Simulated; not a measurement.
All-electron atom: Cf3+ in [Rn] 5f8 7p1 (not the ground configuration). Calculated with a radial shooting solver on a logarithmic mesh with Libxc functionals: Dirac Kohn-Sham, PBE, spin-unpolarised, spherical densities, finite nucleus; open shells fill j = l - 1/2 first; Fermi nuclear charge, rms radius 5.84 fm (estimated from 0.836 A^(1/3) + 0.57 fm).

Normalised radial functions P(r) = r R(r) (large component), r in bohr:

r	5d5/2	5f5/2	7p1/2
0.0006548	0.0000	0.0000	0.0046
0.0007442	0.0000	0.0000	0.0052
0.0008458	0.0000	0.0000	0.0058
0.0009537	0.0000	0.0000	0.0064
0.001084	0.0000	0.0000	0.0071
0.001232	0.0000	0.0000	0.0080
0.0014	0.0001	0.0000	0.0090
0.001579	0.0001	0.0000	0.0100
0.001794	0.0001	0.0000	0.0112
0.002039	0.0002	0.0000	0.0126
0.002299	0.0002	0.0000	0.0141
0.002613	0.0003	0.0000	0.0159
0.00297	0.0005	0.0000	0.0179
0.003349	0.0006	0.0000	0.0201
0.003806	0.0009	0.0000	0.0228
0.004326	0.0013	0.0000	0.0258
0.004916	0.0019	0.0000	0.0291
0.005543	0.0026	0.0000	0.0327
0.0063	0.0037	0.0001	0.0369
0.00716	0.0052	0.0001	0.0415
0.008073	0.0072	0.0001	0.0462
0.009176	0.0101	0.0002	0.0516
0.01043	0.0141	0.0003	0.0572
0.01176	0.0192	0.0004	0.0626
0.01336	0.0265	0.0007	0.0681
0.01519	0.0363	0.0010	0.0731
0.01713	0.0484	0.0016	0.0769
0.01946	0.0652	0.0024	0.0795
0.02212	0.0870	0.0037	0.0798
0.02514	0.1148	0.0056	0.0771
0.02835	0.1470	0.0083	0.0710
0.03222	0.1887	0.0124	0.0602
0.03662	0.2380	0.0184	0.0443
0.04129	0.2904	0.0264	0.0247
0.04693	0.3512	0.0383	-0.0006
0.05333	0.4133	0.0549	-0.0291
0.06013	0.4674	0.0757	-0.0565
0.06834	0.5130	0.1050	-0.0830
0.07768	0.5359	0.1427	-0.1023
0.08828	0.5246	0.1897	-0.1097
0.09954	0.4729	0.2423	-0.1022
0.1131	0.3663	0.3059	-0.0764
0.1286	0.2047	0.3743	-0.0332
0.145	0.0103	0.4377	0.0185
0.1648	-0.2245	0.4968	0.0768
0.1873	-0.4564	0.5371	0.1255
0.2111	-0.6352	0.5476	0.1502
0.24	-0.7440	0.5193	0.1438
0.2727	-0.7329	0.4418	0.0994
0.31	-0.5835	0.3116	0.0225
0.3495	-0.3240	0.1444	-0.0651
0.3972	0.0477	-0.0717	-0.1526
0.4515	0.4614	-0.3093	-0.2089
0.5091	0.8264	-0.5314	-0.2151
0.5786	1.1296	-0.7438	-0.1636
0.6576	1.2991	-0.9088	-0.0592
0.7414	1.3229	-1.0066	0.0671
0.8427	1.2204	-1.0450	0.2018
0.9577	1.0262	-1.0200	0.3040
1.08	0.8056	-0.9496	0.3466
1.227	0.5725	-0.8392	0.3214
1.395	0.3726	-0.7083	0.2233
1.585	0.2211	-0.5710	0.0661
1.787	0.1239	-0.4470	-0.1133
2.032	0.0602	-0.3281	-0.3097
2.309	0.0259	-0.2284	-0.4810
2.603	0.0105	-0.1543	-0.5959
2.959	0.0034	-0.0954	-0.6542
3.363	0.0010	-0.0548	-0.6420
3.792	0.0002	-0.0301	-0.5736
4.309	0.0000	-0.0144	-0.4598
4.898	0.0000	-0.0062	-0.3313
5.567	0.0000	-0.0023	-0.2127
6.276	0.0000	-0.0008	-0.1248
7.133	0.0000	-0.0002	-0.0614
8.108	0.0000	0.0000	-0.0258
9.141	0.0000	0.0000	-0.0098
10.39	0.0000	0.0000	-0.0029

5d5/2: eigenvalue -158.60 eV, 2 radial nodes at r = 0.146, 0.391 bohr, <r> = 0.782 bohr, 90 % of the charge inside 1.14 bohr. 5f5/2: eigenvalue -40.739 eV, 1 radial node at r = 0.381 bohr, <r> = 1.08 bohr, 90 % of the charge inside 1.69 bohr. 7p1/2: eigenvalue -20.887 eV, 5 radial nodes at r = 0.0468, 0.139, 0.320, 0.697, 1.66 bohr, <r> = 3.34 bohr, 90 % of the charge inside 4.72 bohr.

Timing: the run behind this took 0.4 s on one thread (processor not recorded).
